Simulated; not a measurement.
The numbers below are computed, except where a source is named.
All-electron atom: U LI in [Kr] 4d6 (the NIST ground configuration).

Code: a radial shooting solver on a logarithmic mesh with Libxc functionals. Model: scalar-relativistic Kohn-Sham, PBE, spin-polarised, spherical densities, finite nucleus; open shells are filled with parallel spins first (spin-orbit coupling, left out, can overturn this in heavy ions); Fermi nuclear charge, rms radius 5.8571 fm.

Energy parts (eV):
part                       energy
total                  -712686.92
kinetic                 845083.28
electron-nucleus      -1693989.58
Hartree                 146253.16
exchange-correlation    -10033.77

Orbitals (lengths in bohr, moments of r in powers of bohr; <r^-3> diverges for s and p1/2):
| orbital | occ. | eigenvalue (eV) | <r^-3> | <r> |
|---|---|---|---|---|
| 1s up | 1 | -118429.5 | - | 0.01366 |
| 1s down | 1 | -118429.4 | - | 0.01366 |
| 2s up | 1 | -24188.07 | - | 0.05732 |
| 2s down | 1 | -24182.17 | - | 0.05731 |
| 2p up | 3 | -20534.60 | 47510 | 0.05338 |
| 2p down | 3 | -20529.54 | 47530 | 0.05337 |
| 3s up | 1 | -7921.003 | - | 0.1466 |
| 3s down | 1 | -7918.091 | - | 0.1466 |
| 3p up | 3 | -6899.928 | 11810 | 0.1503 |
| 3p down | 3 | -6896.677 | 11820 | 0.1502 |
| 3d up | 5 | -6032.045 | 1315 | 0.1363 |
| 3d down | 5 | -6027.069 | 1314 | 0.1363 |
| 4s up | 1 | -3579.701 | - | 0.2975 |
| 4s down | 1 | -3565.778 | - | 0.2976 |
| 4p up | 3 | -3210.011 | 3864 | 0.3123 |
| 4p down | 3 | -3196.386 | 3855 | 0.3126 |
| 4d up | 5 | -2866.376 | 421.9 | 0.3111 |
| 4d down | 1 | -2852.682 | 421.5 | 0.3114 |

The highest occupied level is 4d down at -2852.7 eV. The density falls to 0.001 e/bohr^3 at r = 0.87 bohr. Spin moment in Bohr magnetons: 4. For comparison, the ionisation energy in NIST's Atomic Spectra Database is 2867 eV (theoretical). In exact Kohn-Sham theory the highest level is minus the ionisation energy; the functional's error, spin-orbit coupling or QED terms that a run lacks, the filling of open shells and the uncertainty of a tabulated value can all part the two. The electron density at the nucleus is 6.764e+06 e/bohr^3 (large components only).

Timing: the run behind this took 0.2 s (wall time) on one thread (processor not recorded).
